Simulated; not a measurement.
Values are calculated unless marked as measured or tabulated.
Species: Ac IV. Configuration: [Hg] 6p5 6d1 (not the ground configuration). Level of theory: scalar-relativistic Kohn-Sham, PBEsol, spin-polarised, spherical densities, finite nucleus; open shells are filled with parallel spins first (spin-orbit coupling, left out, can overturn this in heavy ions); Fermi nuclear charge, rms radius 5.6697 fm (a radial shooting solver on a logarithmic mesh with Libxc functionals).

Unscreened Slater integrals over Kohn-Sham orbitals (hartree). They are taken over the spin-up orbitals.

F0(6d,6d): 0.34050
F2(6d,6d): 0.18565
F4(6d,6d): 0.12606
F0(6d,6p): 0.38655
F2(6d,6p): 0.19057
G1(6d,6p): 0.20672
G3(6d,6p): 0.13170
F0(6d,6s): 0.40335
G2(6d,6s): 0.10508
F0(6d,5d): 0.43037
F2(6d,5d): 0.10277
F4(6d,5d): 0.045415
G0(6d,5d): 0.019857
G2(6d,5d): 0.026033
G4(6d,5d): 0.022238
F0(6p,6p): 0.47223
F2(6p,6p): 0.26018
F0(6p,6s): 0.51133
G1(6p,6s): 0.32358
F0(6p,5d): 0.57267
F2(6p,5d): 0.19485
G1(6p,5d): 0.061368
G3(6p,5d): 0.057713
F0(6s,6s): 0.56796
F0(6s,5d): 0.66684
G2(6s,5d): 0.12102
F0(5d,5d): 0.93724
F2(5d,5d): 0.49704
F4(5d,5d): 0.33757

Derived for the open shells (J is the average intra-shell exchange parameter used in DFT+U). 6p: J = F2/5 = 0.05204 hartree. 6d: Racah B = F2/49 - 5 F4/441 = 0.002359 hartree, C = 35 F4/441 = 0.01001 hartree, C/B = 4.24, F4/F2 = 0.679, J = (F2 + F4)/14 = 0.02227 hartree.

Time and hardware: the calculation behind this needed 0.41 s of wall time on one thread (processor not recorded).
